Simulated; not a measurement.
## Which is lower?

Two relaxed structures of C2H5BS, closed shell (PBE0-D4/def2-TZVP; forces vanish, vibrations not checked).

A:

```
9
angstrom
B -0.0662 -0.6171 1.7275
C -0.6710 0.3266 -0.8708
S -1.2652 0.2620 0.7901
C 0.5891 0.4789 -1.2463
H 0.8449 0.5141 -2.2989
H -1.4714 0.2711 -1.6017
H -0.3104 -0.7143 2.8901
H 1.3977 0.5656 -0.5301
H 0.9026 -1.0887 1.2209
```

B:

B1  (0.331, 0.173, -1.640)
C2  (-0.892, 0.330, -1.007)
S3  (-1.292, 0.165, 0.680)
C4  (0.320, -0.261, 1.335)
H5  (1.356, 0.045, -2.197)
H6  (-1.752, 0.596, -1.622)
H7  (0.213, -0.397, 2.411)
H8  (1.036, 0.543, 1.147)
H9  (0.680, -1.194, 0.893)
(Å)

Computed with an electronic-structure code (basis: def2-TZVPP); correlated methods freeze the cores. B3LYP uses VWN-RPA correlation.

Question: Which structure is lower at CCSD(T), and by how much? (Judge from chemistry; the value comes from the calculation.)

Answer: By the calculation: A, by 163.4 kJ/mol (electronic energy, against the other). By their contacts, A is C₂H₅BS ([BH2][S][CH][CH2]) and B is C₂H₅BS ([BH][CH][S][CH3]).

All methods give the same order:

```json
{"method": "PBE-D4", "E(B) − E(A) (kJ/mol)": "154.3"}
{"method": "r2SCAN-D4", "E(B) − E(A) (kJ/mol)": "156.2"}
{"method": "PBE0-D4", "E(B) − E(A) (kJ/mol)": "154.7"}
{"method": "B3LYP-D4", "E(B) − E(A) (kJ/mol)": "157.0"}
{"method": "wB97M-V", "E(B) − E(A) (kJ/mol)": "154.0"}
{"method": "HF", "E(B) − E(A) (kJ/mol)": "164.9"}
{"method": "MP2", "E(B) − E(A) (kJ/mol)": "161.5"}
{"method": "CCSD", "E(B) − E(A) (kJ/mol)": "161.6"}
{"method": "CCSD(T)", "E(B) − E(A) (kJ/mol)": "163.4"}
```

The T1 diagnostic stays at or below 0.015.

Labels in which every atom is bracketed show which atoms are joined, not bond orders.

For scale, one of the runs: CCSD(T)/def2-TZVPP, 205 basis functions, launched by `dft run in.yaml --threads 2 --pin off --events-out ev --progress --plain --max-ram 4352MiB`. The run took 73 s on 2 CPU threads of an Arm Neoverse V2 (shared host), with 2.6 GiB of host memory at its peak.
